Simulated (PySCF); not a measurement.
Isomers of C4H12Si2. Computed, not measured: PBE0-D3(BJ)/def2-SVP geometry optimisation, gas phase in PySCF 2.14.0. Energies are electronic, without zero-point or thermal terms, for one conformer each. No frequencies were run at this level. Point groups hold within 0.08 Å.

Question: Order them by energy at this level, lowest first, and give relative energies in kJ/mol.
A. `[CH3:1][CH:2]1[CH2:3][SiH2:4][SiH2:5][CH2:6]1` with C1–C2–C3–Si4 -177°, C2–C3–Si4–Si5 27°, C3–Si4–Si5–C6 0°, Si4–Si5–C6–C2 -27°
B. `[SiH3:1][CH2:2][SiH2:3][CH:4]1[CH2:5][CH2:6]1` with Si1–C2–Si3–C4 -178°, C2–Si3–C4–C5 83°
C. `[CH3:1][SiH2:2][SiH2:3][CH:4]1[CH2:5][CH2:6]1` with C1–Si2–Si3–C4 77°, Si2–Si3–C4–C5 42°
D. `[CH2:1]=[CH:2][SiH2:3][CH2:4][CH2:5][SiH3:6]` with C1–C2–Si3–C4 -114°, C2–Si3–C4–C5 180°, Si3–C4–C5–Si6 -179°
E. `[CH3:1][C@@H:2]1[CH2:3][CH2:4][SiH2:5][SiH2:6]1` with C1–C2–C3–C4 180°, C2–C3–C4–Si5 53°, C3–C4–Si5–Si6 -26°, C4–Si5–Si6–C2 -1°
F. `[CH3:1][Si@@H:2]1[CH2:3][CH2:4][CH2:5][SiH2:6]1` with C1–Si2–C3–C4 -147°, Si2–C3–C4–C5 52°, C3–C4–C5–Si6 -52°, C4–C5–Si6–Si2 27°
G. `[SiH3:1][SiH2:2][CH:3]1[CH2:4][CH2:5][CH2:6]1` with Si1–Si2–C3–C4 -67°
H. `[CH2:1]=[C:2]([CH3:3])[SiH2:4][CH2:5][SiH3:6]` with C1–C2–Si4–C5 119°, C2–Si4–C5–Si6 -178°
I. `[CH3:1][CH2:2][SiH2:3]/[CH:4]=[CH:5]\[SiH3:6]` with C1–C2–Si3–C4 62°, C2–Si3–C4–C5 -85°
J. `[CH3:1][CH2:2][SiH:3]1[CH2:4][SiH2:5][CH2:6]1` with C1–C2–Si3–C4 -67°

Answer: F (0.0), J (15.3), A (27.2), E (35.0), H (110.4), C (113.7), B (117.1), I (140.9), D (143.9), G (144.6).

As drawn, the highest has a four-membered ring, which the lowest lacks. Neighbours about 10 kJ/mol apart or less (CC1C[SiH2][SiH2]C1 and C[C@@H]1CC[SiH2][SiH2]1; C=C(C)[SiH2]C[SiH3] and C[SiH2][SiH2]C1CC1; C[SiH2][SiH2]C1CC1 and [SiH3]C[SiH2]C1CC1; CC[SiH2]/C=C\[SiH3] and C=C[SiH2]CC[SiH3]; others) can change places with a better method, another conformer or zero-point energy.

```
                 SMILES      E (Eh)  E rel (kJ/mol)  dipole (D)  point group       A, B, C (MHz)
    C[Si@@H]1CCC[SiH2]1  -737.93038             0.0        1.06           C1    3102, 1833, 1324
      CC[SiH]1C[SiH2]C1  -737.92455            15.3        0.81           C1    4696, 1313, 1180
     CC1C[SiH2][SiH2]C1  -737.92002            27.2        1.12           Cs    3175, 1819, 1247
C[C@@H]1CC[SiH2][SiH2]1  -737.91705            35.0        1.10           C1    3413, 1808, 1280
    C=C(C)[SiH2]C[SiH3]  -737.88835           110.4        1.42           C1  5390, 911.2, 847.3
     C[SiH2][SiH2]C1CC1  -737.88707           113.7        1.15           C1    3196, 1364, 1162
     [SiH3]C[SiH2]C1CC1  -737.88576           117.1        1.57           C1  7549, 843.9, 811.4
    CC[SiH2]/C=C\[SiH3]  -737.87673           140.9        0.90           C1    2914, 1358, 1078
      C=C[SiH2]CC[SiH3]  -737.87557           143.9        0.76           C1  7745, 692.2, 667.3
     [SiH3][SiH2]C1CCC1  -737.87529           144.6        1.15           C1   5005, 1103, 982.7
```

Question: How do the relative energies change in single points at PBE0/pcSseg-1 (no added dispersion term) on the same geometries?

Answer: 
```csv
SMILES,PBE0-D3(BJ)/def2-SVP (kJ/mol),PBE0/pcSseg-1 (kJ/mol),shift
C[Si@@H]1CCC[SiH2]1,0.0,0.0,0.0
CC[SiH]1C[SiH2]C1,15.3,10.1,-5.2
CC1C[SiH2][SiH2]C1,27.2,28.7,+1.5
C[C@@H]1CC[SiH2][SiH2]1,35.0,37.9,+2.9
C=C(C)[SiH2]C[SiH3],110.4,101.9,-8.5
C[SiH2][SiH2]C1CC1,113.7,112.0,-1.7
[SiH3]C[SiH2]C1CC1,117.1,114.1,-3.0
CC[SiH2]/C=C\[SiH3],140.9,135.0,-5.9
C=C[SiH2]CC[SiH3],143.9,133.1,-10.8
[SiH3][SiH2]C1CCC1,144.6,147.0,+2.4
```

Each column counts from its own lowest isomer. The lowest isomer stays, but the order above it changes; the largest shift is 10.8 kJ/mol.

Wall times with 18 atoms in the input: PBE0/pcSseg-1 NMR shielding (9 runs), 19 to 38 s each; PBE0-D3(BJ)/def2-SVP geometry optimisation (10 runs), 35 s to 3.1 min each. They ran on one thread of Intel Xeon Platinum 8559C (where recorded). The times give a sense of scale, and aren't a controlled comparison. Some hosts were shared, so the times are rough.
